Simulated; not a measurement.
Mulliken charges of CH₆InNTe, SMILES `[CH3][In]([NH2])[TeH]` from r2SCAN/def2-TZVPP (PBE0-D4/def2-TZVP geometry).

| atom | x (Å) | y (Å) | z (Å) | charge (e) |
| --- | --- | --- | --- | --- |
| C1 | -1.232 | 1.165 | 0.318 | -0.451 |
| In2 | 0.276 | -0.285 | -0.143 | 0.649 |
| N3 | 1.320 | -1.251 | 1.287 | -0.548 |
| Te4 | 0.845 | -1.149 | -2.639 | -0.217 |
| H5 | -2.185 | 0.846 | -0.105 | 0.093 |
| H6 | -1.333 | 1.277 | 1.398 | 0.090 |
| H7 | -0.960 | 2.126 | -0.121 | 0.092 |
| H8 | 2.159 | -1.759 | 1.055 | 0.155 |
| H9 | 1.400 | -0.855 | 2.211 | 0.149 |
| H10 | -0.290 | -0.115 | -3.263 | -0.012 |

Q: By hand: the dipole of these point charges (1 e Å = 4.8032 D).

A: Σ q r = (-0.037, 0.215, 0.268) e Å, of length 0.346 e Å = 1.66 D.

Q: How does the dipole of the full density compare? (Estimate.)

A: the program gave: (-0.039, 0.263, 0.305) e Å, 1.94 D; the point charges give 0.86 times that, at 2° from its direction.

Point charges leave out the atoms' own dipoles, such as those of lone pairs, and Mulliken's split depends on the basis, so the close match here is no proof of good charges.

Wall-clock times of runs on this molecule (10 atoms): PBE0-D4/def2-TZVPP single point, 9 s on 2 threads; PBE0-D4/def2-TZVP vibrational analysis, 2.3 min on one NVIDIA H100 GPU, with 2 threads. The processor was AMD EPYC 7R13. The hosts and some GPUs were shared, and the program was a development build.
